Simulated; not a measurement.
Reactions of C3H6F2Si, SMILES `C=CC[SiH](F)F`.

Gas-phase electronic energies from the program, PBE0-D4/def2-TZVP geometries. CCSD(T)/CBS is the MP2 limit (def2-TZVPP, def2-QZVPP) plus CCSD(T) − MP2 in def2-TZVPP, frozen cores. This one scheme is used for every species. Functionals use def2-TZVPP. One conformer a species, not always the lowest.

```tsv
reaction	HF/CBS(def2) (kcal/mol)	r2SCAN-D4 (kcal/mol)
`C=CC[SiH](F)F` + H₂O → `C=CCO` + `F[SiH2]F`	18.1	23.3
`C=CC[SiH](F)F` + `F[SiH2]N[SiH3]` → `F[SiH2]N[SiH](F)F` + `C=CC[SiH3]`	-3.9	-4.0
`C=CC[SiH](F)F` + H₂O → `O[SiH](F)F` + propene	-33.3	-27.9
`C=CC[SiH](F)F` + `OCO[SiH2]F` → `F[SiH2]O[SiH](F)F` + `C=CCCO`	-38.8	-34.1
`C=CC[SiH](F)F` + `[CH3][AlH][OH]` → `[CH3][AlH][O][SiH](F)F` + propene	-41.9	-34.2
```

Task: Give the CCSD(T)/CBS values in the same order. (Estimate.)

Result: Computed: 23.9, -3.9, -27.1, -36.6, -34.7 kcal/mol.

Largest T1 diagnostic: 0.012, for `F[SiH2]O[SiH](F)F`.

Wall-clock times of runs on species here: CCSD(T)/def2-TZVPP single point (14 runs), 0.3 s to 9.8 min each. They ran on 2 to 4 threads of various AMD EPYC, Arm Neoverse and Intel Xeon processors (where recorded), plus one NVIDIA H100 GPU for one of the runs. Some shared hosts and GPUs; development build.
